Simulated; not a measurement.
## Energy profile

The step: CH₆Cl₂Si₂ ([CH3][Si]([SiH3])([Cl])[Cl]) + H₂O → CH₄Cl₂OSi ([CH3][Si]([OH])([Cl])[Cl]) + SiH₄; bonds formed: Si1–O7, Si2–H6; bonds broken: Si1–Si2, H6–O7 (atoms numbered as in the saddle structure below).

Si1  (-0.810, 0.284, -0.448)
Si2  (1.124, -1.414, 0.650)
Cl3  (-1.235, -1.299, -1.688)
Cl4  (-2.511, 1.482, -0.874)
C5  (0.544, 1.476, -0.869)
H6  (-0.630, -0.637, 1.378)
O7  (-1.375, 0.132, 1.257)
H8  (1.826, -1.462, -0.667)
H9  (2.141, -0.921, 1.634)
H10  (0.838, -2.840, 1.008)
H11  (1.491, 0.972, -1.054)
H12  (0.251, 2.063, -1.742)
H13  (0.666, 2.158, -0.022)
H14  (-2.322, 0.006, 1.436)
(Å)

Electronic energies by CCSD(T) at an estimated basis limit (MP2 extrapolated from triple and quadruple zeta, plus CCSD(T) − MP2 in triple zeta), on PBE0-D4/def2-TZVP structures; CH8Cl2OSi2, singlet; no counterpoise correction. Computed with an electronic-structure code (basis: def2-TZVPP and def2-QZVPP); correlated methods freeze the cores. Extrapolation: Hartree–Fock as exp(−7.88 √X), correlation as X^−2.97.

Give the profile in kJ/mol, counted from the separated reactants. (Judge from chemistry; the value comes from the calculation.)

By the calculation:
```json
{"point": "separated: CH6Cl2Si2 (linked as [CH3][Si]([SiH3])([Cl])[Cl]; Si1, Si2, Cl3, Cl4, C5, H8, H9, H10, H11, H12, H13; singlet) + H2O (H6, O7, H14; singlet)", "kJ/mol": "0.0"}
{"point": "start structure", "kJ/mol": "-18.0"}
{"point": "saddle", "kJ/mol": "170.3"}
{"point": "end structure", "kJ/mol": "-119.0"}
{"point": "separated: CH4Cl2OSi (linked as [CH3][Si]([OH])([Cl])[Cl]; Si1, Cl3, Cl4, C5, O7, H11, H12, H13, H14; singlet) + SiH4 (Si2, H6, H8, H9, H10; singlet)", "kJ/mol": "-112.0"}
```

T1 diagnostic: at most 0.012.

For scale, one of the runs: CCSD(T)/def2-TZVPP, 342 basis functions, launched by `dft run in.yaml --threads 4 --pin off --events-out ev --progress --plain --max-ram 66560MiB --backend cuda --devices 0, --max-vram 37GiB`. Hardware: 4 CPU threads of an AMD EPYC 7R13 and a share of one NVIDIA H100, shared host. Wall time 15 s; peak host memory 0.86 GiB.
